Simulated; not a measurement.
Coupled-cluster diagnostics for trans-NiCl2(NCMe)2 (C4H6Cl2N2Ni).

Geometry of the singlet (B3LYP-D4/def2-SVP):

```xyz
15

Ni   -0.003    0.001   -0.003
Cl   -0.337   -1.526    1.540
N     0.710   -1.284   -1.119
C     1.153   -2.087   -1.814
C     1.712   -3.102   -2.691
H     2.809   -3.108   -2.605
H     1.438   -2.889   -3.735
H     1.327   -4.095   -2.412
Cl    0.332    1.528   -1.545
N    -0.714    1.285    1.114
C    -1.155    2.088    1.813
C    -1.709    3.101    2.694
H    -2.786    3.217    2.499
H    -1.210    4.066    2.519
H    -1.567    2.805    3.744
```

Correlated methods freeze 21 core orbitals; core or outer-core shells of Ni are correlated, in sets that lack core-valence functions.

(1) Estimate the CCSD(T) correlation energy, the shares of MP2 and (T), T1 and the reference's ⟨S²⟩ for: charge 0, singlet, own geometry in def2-SVP; and the rough time on 4 threads of Intel Xeon 6975P-C on a shared host.

Results:

(1) 
```json
{"state": "charge 0, singlet, own geometry", "basis": "def2-SVP", "correlation (eV)": "-44.049", "MP2 share (%)": "92.3", "(T) share (%)": "3.7", "T1": "0.029", "⟨S²⟩ (pure)": "0.00 (0.00)", "wall time": "58 s", "remarks": "restricted SCF unstable"}
```
Customary marks for T1 are 0.02 (closed shells), 0.045 (open shells) and about 0.05 (3d metals). T1 exceeds 0.02 in 1 of 1 rows and 0.045 in 0; the higher it lies, the less the single-reference result can be trusted.
